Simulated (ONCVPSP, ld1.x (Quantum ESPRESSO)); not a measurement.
# Hardness and transferability of assorted potentials

Generated with ld1.x 7.5 (TM, RRKJ, ultrasoft, PAW), atompaw 4.2 or ONCVPSP 4.0.1. The cutoff is in Ry: for ld1.x and atompaw files where the sum of valence levels is converged to 10 mRy in a Bessel basis, for ONCV files where the hardest occupied wave has 1 mHa per electron of residual kinetic energy. The error is the largest all-electron minus pseudo excitation energy over each file’s own test configurations (ionisations up to +4, promotions, holes and added fractions of an electron), all of which were solved. The labels leave out finer settings (local radius, basis sizes, second energies), which also bear on the numbers. Spin-polarised tests are not counted. The rows are a selection from randomly drawn settings: files with unsolved tests, undetermined cutoffs or missed reference levels are left out.

A true bound ghost makes a file unfit for plane-wave use even where its test errors are small: the radial tests pick states by their node count and pass the ghost by.

| element | potential | cutoff (Ry) | largest error (meV) | bound ghosts |
| --- | --- | --- | --- | --- |
| Be | ONCV, PBE, scalar-relativistic, rc 0.85/4.00/3.40 (spd), local smoothed, core correction no, reference 1s2 2s1 2p1, qcut 11/4/2.7, projectors 2/2/2 | 181 | +185 | none |
| B | ONCV, PBE, scalar-relativistic, rc 1.05/2.70/2.70 (spd), local s, core correction yes, reference 2s2 2p0.5, qcut 7.1/6/3.5, projectors 0/1/2 | 100 | +115 | none |
| Fe | ONCV, PBE, scalar-relativistic, rc 1.55/1.00/1.85 (spd), local smoothed, core correction yes, reference 3s2 3p6 3d6 4s2, qcut 8.2/16/9.8, projectors 2/2/2 | 132 | -217 | none |
| Br | ONCV, LDA (Perdew-Wang 92), scalar-relativistic, rc 1.55/1.20/1.20 (spd), local d, core correction yes, reference 4s2 4p5, qcut 4.8/6.3/7.1, projectors 2/2/0 | 81 | -51 | s, p |
| Hg | TM, PBE, fully relativistic, rc 1.70/3.10/3.20 (spd), local s, core correction no, reference 6s1 6p0 | 25 | +433 | none |

Task: Fill in the row for Ga: ONCV, LDA (Perdew-Wang 92), scalar-relativistic, rc 1.90/2.50/2.25 (spd), local smoothed, core correction yes, reference 4s1.75 4p1.25, qcut 2.7/3.7/3.7, projectors 2/2/2.

Result: cutoff 51 Ry, largest error -162 meV, bound ghosts: d.

Task: Fill in the row for U: ONCV, PBE, scalar-relativistic, rc 2.35/2.60/1.45/1.45 (spdf), local f, core correction yes, reference 5d10 5f3 6s2 6p6 6d1.5 7s1.5, qcut 6.6/4.5/10.7/13.2, projectors 2/2/2/0.

Result: cutoff 111 Ry, largest error -27 meV, bound ghosts: s, p.

Time and hardware: 7 timed runs behind this needed 1.9 to 7 s of wall time each (median 2.9 s), on one thread (processor not recorded).
